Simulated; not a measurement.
The numbers below are computed, except where a source is named.
Ionisation ladder of antimony, from Sb I to Sb XII. Each ion is in the ground configuration listed by NIST, and IE = E(next ion) - E(this ion). Code: a radial shooting solver on a logarithmic mesh with Libxc functionals. Model: Dirac Kohn-Sham, LDA (Slater exchange, Perdew-Wang correlation), spin-unpolarised, spherical densities, point nucleus; open shells fill j = l - 1/2 first.

| species | configuration | IE, Delta-SCF (eV) | <r> HOMO (bohr) | IE, NIST (eV) | kind | error (eV) |
|---|---|---|---|---|---|---|
| Sb I | [Kr] 4d10 5s2 5p3 | 8.146 | 2.97 | 8.608 | exp. | -0.462 |
| Sb II | [Kr] 4d10 5s2 5p2 | 16.679 | 2.60 | 16.63 | exp. | +0.053 |
| Sb III | [Kr] 4d10 5s2 5p1 | 25.410 | 2.43 | 25.324 | exp. | +0.086 |
| Sb IV | [Kr] 4d10 5s2 | 44.810 | 2.01 | 43.80 | exp. | +1.006 |
| Sb V | [Kr] 4d10 5s1 | 55.858 | 1.94 | 55.0 | semi-emp. | +0.858 |
| Sb VI | [Kr] 4d10 | 99.426 | 1.01 | 99.51 | exp. | -0.084 |
| Sb VII | [Kr] 4d9 | 120.30 | 0.980 | 117 | theory | +3.3 |
| Sb VIII | [Kr] 4d8 | 142.09 | 0.955 | 139 | theory | +3.1 |
| Sb IX | [Kr] 4d7 | 164.76 | 0.932 | 162 | theory | +2.8 |
| Sb X | [Kr] 4d6 | 188.25 | 0.911 | 185 | theory | +3.3 |
| Sb XI | [Kr] 4d5 | 212.53 | 0.891 | 214 | theory | -1.5 |
| Sb XII | [Kr] 4d4 | 239.42 | 0.866 | 238 | theory | +1.4 |

Reference values: NIST Atomic Spectra Database (exp. = measured, semi-emp. = semi-empirical, theory = theoretical value adopted there). Errors are taken from the NIST values before rounding. The ionisation energy per charge of the ion left behind rises most, in proportion, at Sb VI ([Kr] 4d10), from 11.172 to 16.571 eV. Against the entries that are not theoretical the mean signed error is -0.2 % and the largest -5.4 %. Spin polarisation and multiplet splitting are left out, so open shells lie too high by an amount that depends on their filling.

Beside tabulated values, note that spin-unpolarised runs miss the spin-polarisation part of the exchange energy of open shells.

Timing: 13 timed runs behind this took 0.19 to 6.9 s of wall time each (median 0.23 s), on one thread (processor not recorded).
